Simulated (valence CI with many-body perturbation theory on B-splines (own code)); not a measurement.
**E1 line list for Th⁷⁺**

Level of theory: valence CI with perturbative core correlation (CI+MBPT): five valence electrons over a frozen Dirac-Fock core [Xe] 4f14 5d10, a basis of 11 s, 11 p, 10 d, 8 f, 5 g, 2 h functions for each j, with the one-electron correlation potential Σ1, the two-electron term Σ2, the three-electron term Σ3, Breit, model QED; selected CI, second order for the rest, scaled by the run's own slope (own B-spline code, finite nucleus).

No measured spectrum was set against this ion. As an estimate, levels hold to about 250 cm⁻¹ or 0.2 % of their energy and the worst to 1 %, as in measured heavy ions of charge 2 to 7; those with d or f electrons hold less well. Among the levels kept, up to 2300 cm⁻¹ of a level comes from second order outside the variational space, and about a tenth of that is noise between levels of different J, which matters for small intervals.

Lines 1 to 50 of 522 in falling wavelength, among levels below 407890 cm⁻¹, chosen from the strongest by gf and those to the six lowest levels. Wavelengths and rates use the calculated energies, so an error of 400 cm⁻¹ moves a line at 199.7 nm by 0.8 % and its rate by three times that or more. Electric multipoles are in the length gauge, E1 and E2 with the static RPA response of the core. Weak lines are less certain than strong ones. Lines between different terms over intervals too small for the method are left out, as are lines whose strength nearly cancels. Where a level lies close to another of its J and parity, the split of strength between their lines is uncertain. The highest levels of a list are the least certain.

Levels are named by their leading jj configuration (3d3/2^4 stands for four electrons in 3d with j = 3/2), which in mixed levels can hold well under half, so a name can repeat and another be missing. Letters in brackets count levels of one name in rising energy.

| λ vac (nm) | Upper | Lower | A (s⁻¹) | S (a.u.) with core polarisation | S without |
| --- | --- | --- | --- | --- | --- |
| 199.7 | (6s^2 6p1/2 6p3/2 7p1/2) J=1/2 | (6s^2 6p1/2 6p3/2 7s) J=1/2 | 5.48e+07 | 4.31e-01 | 4.55e-01 |
| 195.9 | (6s^2 6p1/2 6p3/2 7p1/2) J=3/2 | (6s^2 6p1/2 6p3/2 7s) J=5/2 | 4.59e+07 | 6.81e-01 | 7.30e-01 |
| 190.6 | (6s^2 6p1/2 6p3/2 7p1/2) J=3/2 | (6s^2 6p1/2 6p3/2 7s) J=1/2 | 1.78e+08 | 2.43e+00 | 2.59e+00 |
| 180.9 | (6s^2 6p1/2^2 7p1/2) J=1/2 | (6s^2 6p1/2^2 7s) J=1/2 | 5.56e+08 | 3.25e+00 | 3.48e+00 |
| 180.6 | (6s^2 6p1/2 6p3/2 7p1/2) J=1/2 | (6s^2 6p1/2 6p3/2 7s) J=3/2 [a] | 3.77e+08 | 2.19e+00 | 2.35e+00 |
| 179.8 | (5f7/2^2 6s^2 6p3/2) J=1/2 | (6s^2 6p1/2 6p3/2 7s) J=3/2 [a] | 1.13e+08 | 6.46e-01 | 6.92e-01 |
| 173.1 | (6s^2 6p1/2 6p3/2 7p1/2) J=3/2 | (6s^2 6p1/2 6p3/2 7s) J=3/2 [a] | 3.68e+08 | 3.77e+00 | 4.03e+00 |
| 163.3 | (5f7/2 6s^2 6p1/2 6d3/2) J=9/2 [b] | (5f5/2 5f7/2 6s^2 6p1/2) J=11/2 [b] | 1.42e+07 | 3.04e-01 | 3.68e-01 |
| 149.4 | (5f5/2 6s 6p1/2 6p3/2^2) J=9/2 | (5f5/2 5f7/2 6s^2 6p1/2) J=11/2 [b] | 1.82e+07 | 2.99e-01 | 3.54e-01 |
| 149.2 | (5f7/2 6s 6p1/2 6p3/2^2) J=9/2 | (5f7/2^2 6s^2 6p1/2) J=11/2 | 3.40e+07 | 5.57e-01 | 6.66e-01 |
| 145.8 | (5f7/2 6s 6p1/2 6p3/2^2) J=3/2 | (5f7/2^2 6s^2 6p1/2) J=3/2 | 4.96e+07 | 3.03e-01 | 3.58e-01 |
| 143.1 | (5f7/2 6s 6p1/2 6p3/2^2) J=11/2 [a] | (5f7/2^2 6s^2 6p1/2) J=11/2 | 2.55e+07 | 4.43e-01 | 5.35e-01 |
| 142.8 | (5f5/2 6s^2 6p1/2 6d3/2) J=5/2 [a] | (5f5/2^2 6s^2 6p1/2) J=7/2 | 3.34e+07 | 2.88e-01 | 3.48e-01 |
| 142.2 | (5f5/2 6s^2 6p1/2 6d3/2) J=5/2 [a] | (5f5/2 5f7/2 6s^2 6p1/2) J=5/2 [a] | 3.54e+07 | 3.01e-01 | 3.52e-01 |
| 141.7 | (5f5/2 6s 6p1/2 6p3/2^2) J=7/2 [a] | (5f5/2 5f7/2 6s^2 6p1/2) J=7/2 [a] | 3.36e+07 | 3.77e-01 | 4.44e-01 |
| 139.6 | (5f5/2 6s^2 6p1/2 6d5/2) J=9/2 | (5f5/2 5f7/2 6s^2 6p1/2) J=11/2 [b] | 1.88e+07 | 2.52e-01 | 2.97e-01 |
| 139.6 | (5f7/2 6s^2 6p1/2 6d3/2) J=3/2 | (5f5/2 5f7/2 6s^2 6p1/2) J=3/2 [a] | 7.54e+07 | 4.05e-01 | 4.69e-01 |
| 139.1 | (5f7/2 6s^2 6p1/2 6d3/2) J=3/2 | (5f5/2 5f7/2 6s^2 6p1/2) J=1/2 | 7.74e+07 | 4.11e-01 | 4.76e-01 |
| 138.7 | (5f5/2 6s 6p1/2 6p3/2^2) J=5/2 [a] | (5f5/2^2 6s^2 6p1/2) J=5/2 | 3.91e+07 | 3.09e-01 | 3.61e-01 |
| 138.1 | (5f7/2 6s 6p1/2 6p3/2^2) J=7/2 | (5f7/2^2 6s^2 6p1/2) J=7/2 | 3.82e+07 | 3.97e-01 | 4.68e-01 |
| 137.1 | (5f5/2 6s^2 6p1/2 6d3/2) J=1/2 | (5f5/2^2 6s^2 6p1/2) J=1/2 | 1.00e+08 | 2.55e-01 | 2.91e-01 |
| 137.0 | (5f5/2 6s^2 6p1/2 6d3/2) J=5/2 [b] | (5f7/2^2 6s^2 6p1/2) J=5/2 | 3.10e+07 | 2.36e-01 | 2.73e-01 |
| 134.0 | (5f5/2 6s^2 6p1/2 6d5/2) J=5/2 | (5f7/2^2 6s^2 6p1/2) J=5/2 | 3.25e+07 | 2.31e-01 | 2.66e-01 |
| 133.3 | (5f7/2 6s 6p1/2 6p3/2^2) J=9/2 | (5f5/2 5f7/2 6s^2 6p1/2) J=11/2 [a] | 2.38e+07 | 2.78e-01 | 3.32e-01 |
| 132.8 | (5f7/2 6s^2 6p1/2 6d3/2) J=9/2 [b] | (5f7/2^2 6s^2 6p1/2) J=11/2 | 2.41e+07 | 2.78e-01 | 3.25e-01 |
| 132.3 | (5f5/2 6s^2 6p1/2 6d3/2) J=7/2 [a] | (5f5/2^2 6s^2 6p1/2) J=5/2 | 3.35e+07 | 3.07e-01 | 3.59e-01 |
| 132.1 | (6s^2 6p1/2 6p3/2 6d5/2) J=5/2 [a] | (5f7/2 6s^2 6p1/2 6p3/2) J=5/2 [b] | 3.63e+07 | 2.48e-01 | 2.98e-01 |
| 132.0 | (6s^2 6p1/2 6p3/2 6d3/2) J=5/2 [a] | (5f5/2 6s^2 6p1/2 6p3/2) J=5/2 [b] | 3.37e+07 | 2.30e-01 | 2.82e-01 |
| 131.6 | (5f5/2 6s 6p1/2 6p3/2^2) J=5/2 [b] | (5f7/2^2 6s^2 6p1/2) J=7/2 | 7.52e+07 | 5.08e-01 | 5.96e-01 |
| 131.6 | (5f7/2 6s^2 6p1/2 6d5/2) J=7/2 | (5f7/2^2 6s^2 6p1/2) J=5/2 | 3.23e+07 | 2.91e-01 | 3.33e-01 |
| 130.8 | (5f7/2 6s 6p1/2 6p3/2^2) J=11/2 [c] | (5f5/2 5f7/2 6s^2 6p1/2) J=13/2 | 2.12e+08 | 2.81e+00 | 3.27e+00 |
| 130.7 | (5f5/2 6s^2 6p1/2 6d3/2) J=5/2 [a] | (5f5/2^2 6s^2 6p1/2) J=5/2 | 1.46e+08 | 9.65e-01 | 1.12e+00 |
| 130.6 | (5f5/2 6s^2 6p1/2 6d3/2) J=3/2 [a] | (5f5/2^2 6s^2 6p1/2) J=3/2 | 5.41e+07 | 2.38e-01 | 2.73e-01 |
| 130.4 | (5f5/2 6s 6p1/2 6p3/2^2) J=3/2 [c] | (5f5/2 5f7/2 6s^2 6p1/2) J=5/2 [b] | 5.82e+07 | 2.54e-01 | 2.97e-01 |
| 129.8 | (5f5/2 6s 6p1/2 6p3/2^2) J=7/2 [b] | (5f5/2 5f7/2 6s^2 6p1/2) J=7/2 [b] | 3.14e+07 | 2.71e-01 | 3.14e-01 |
| 129.4 | (5f5/2 6s^2 6p1/2 6d3/2) J=9/2 | (5f5/2^2 6s^2 6p1/2) J=9/2 | 1.26e+08 | 1.35e+00 | 1.59e+00 |
| 128.6 | (5f7/2 6s^2 6p1/2 6d3/2) J=5/2 | (5f5/2 5f7/2 6s^2 6p1/2) J=5/2 [a] | 1.12e+08 | 7.07e-01 | 8.17e-01 |
| 128.3 | (5f5/2 6s^2 6p1/2 6d5/2) J=9/2 | (5f7/2^2 6s^2 6p1/2) J=9/2 | 5.03e+07 | 5.24e-01 | 6.03e-01 |
| 128.2 | (5f7/2 6s^2 6p1/2 6d3/2) J=9/2 [a] | (5f5/2 5f7/2 6s^2 6p1/2) J=9/2 [a] | 9.32e+07 | 9.70e-01 | 1.13e+00 |
| 126.7 | (5f5/2 6s 6p1/2 6p3/2^2) J=9/2 | (5f5/2 5f7/2 6s^2 6p1/2) J=9/2 [b] | 4.14e+07 | 4.16e-01 | 4.85e-01 |
| 126.5 | (5f7/2 6s 6p1/2 6p3/2^2) J=5/2 | (5f5/2 5f7/2 6s^2 6p1/2) J=7/2 [b] | 6.02e+07 | 3.61e-01 | 4.26e-01 |
| 126.4 | (5f7/2 6s^2 6p1/2 6d3/2) J=9/2 [a] | (5f5/2 5f7/2 6s^2 6p1/2) J=11/2 [a] | 5.92e+07 | 5.90e-01 | 6.87e-01 |
| 126.3 | (5f7/2 6s^2 6p1/2 6d3/2) J=7/2 | (5f5/2 5f7/2 6s^2 6p1/2) J=7/2 [a] | 1.15e+08 | 9.19e-01 | 1.06e+00 |
| 125.6 | (5f7/2 6s^2 6p1/2 6d3/2) J=7/2 | (5f5/2 5f7/2 6s^2 6p1/2) J=9/2 [a] | 1.68e+08 | 1.32e+00 | 1.54e+00 |
| 125.5 | (5f7/2 6s 6p1/2 6p3/2^2) J=11/2 [b] | (5f7/2^2 6s^2 6p1/2) J=13/2 | 2.57e+08 | 3.01e+00 | 3.51e+00 |
| 124.9 | (5f5/2 6s^2 6p1/2 6d3/2) J=7/2 [b] | (5f5/2 5f7/2 6s^2 6p1/2) J=7/2 [b] | 4.04e+07 | 3.11e-01 | 3.58e-01 |
| 124.6 | (5f5/2 6s^2 6p1/2 6d5/2) J=5/2 | (5f5/2 5f7/2 6s^2 6p1/2) J=5/2 [b] | 4.08e+07 | 2.34e-01 | 2.68e-01 |
| 124.2 | (5f7/2 6s^2 6p1/2 6d3/2) J=3/2 | (5f5/2 5f7/2 6s^2 6p1/2) J=5/2 [a] | 1.13e+08 | 4.29e-01 | 5.04e-01 |
| 123.8 | (5f7/2 6s^2 6p1/2 6d3/2) J=3/2 | (5f5/2^2 6s^2 6p1/2) J=3/2 | 7.90e+07 | 2.96e-01 | 3.45e-01 |
| 122.5 | (5f7/2 6s^2 6p1/2 6d3/2) J=5/2 | (5f5/2 5f7/2 6s^2 6p1/2) J=7/2 [a] | 1.70e+08 | 9.24e-01 | 1.07e+00 |

Time and hardware: the run behind this took 16 min of wall time on one thread of Intel Xeon at 2.3 GHz. The host was shared, so the time is rough.
